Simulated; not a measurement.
Reactions of CH$_{7}$BOSi$_{2}$ (`C[Si]1([SiH3])BO1`).

Calculated with an electronic-structure code (gas phase, PBE0-D4/def2-TZVP geometries, no zero-point term in ΔE). CCSD(T)/CBS adds triple-zeta CCSD(T) − MP2 to the extrapolated MP2 energy (def2 sets, frozen cores). This one scheme is used for every species, atoms too. Functionals use def2-TZVPP. Open shells (•) are unrestricted, without spin–orbit coupling. Spin–orbit coupling would lower the free atoms: a little for B, C, O, Si. Each species was taken in one conformer, which may not be the lowest.

```tsv
reaction	ωB97X-V (eV)	CCSD/CBS(def2) (eV)	PBE0-D4 (eV)
`C[Si]1([SiH3])BO1` → `OCB1[SiH2][SiH2]1`	3.21	3.19	2.96
`C[Si]1([SiH3])BO1` → `OB[SiH]1C[SiH2]1`	0.72	0.70	0.61
`C[Si]1([SiH3])BO1` → `OB1[SiH2]C1[SiH3]`	0.73	0.70	0.68
`C[Si]1([SiH3])BO1` → `[SiH3][SiH]1BO1` + `[CH2]` (triplet)	5.09	4.87	4.98
`C[Si]1([SiH3])BO1` → `B1C[SiH2][SiH2]O1`	-1.71	-1.76	-1.64
`C[Si]1([SiH3])BO1` + H₂ → `[SiH3][SiH]1BO1` + CH₄	-0.25	-0.27	-0.23
`C[Si]1([SiH3])BO1` + `[SiH3]N[SiH2]Cl` → `CN([SiH3])[SiH2]Cl` + `[SiH3][SiH]1BO1`	0.86	0.89	0.88
`C[Si]1([SiH3])BO1` → B• + C• + 7 H• + O• + 2 Si•	44.53	43.60	44.21
`C[Si]1([SiH3])BO1` + `B1[NH][AlH][SiH2]1` → `[SiH3][SiH]1BO1` + `C[N]1B[SiH2][AlH]1`	0.78	0.80	0.79
```

Give the CCSD(T)/CBS values in the same order. (Best estimate.)

The calculation gave: 3.12, 0.69, 0.70, 4.99, -1.70, -0.23, 0.88, 44.22, 0.80 eV.

Largest T1 diagnostic: 0.017, for `[SiH3][SiH]1BO1`.

Wall times of runs on species here (2 to 13 atoms): PBE0-D4/def2-TZVPP single point (13 runs), 0.05 to 3.9 s each; PBE0-D4/def2-TZVP vibrational analysis (9 runs), 0.15 s to 3.2 min each. They ran on 2 to 4 threads of various AMD EPYC, Arm Neoverse and Intel Xeon processors (where recorded). Some hosts were shared with other jobs. The program was a development build.
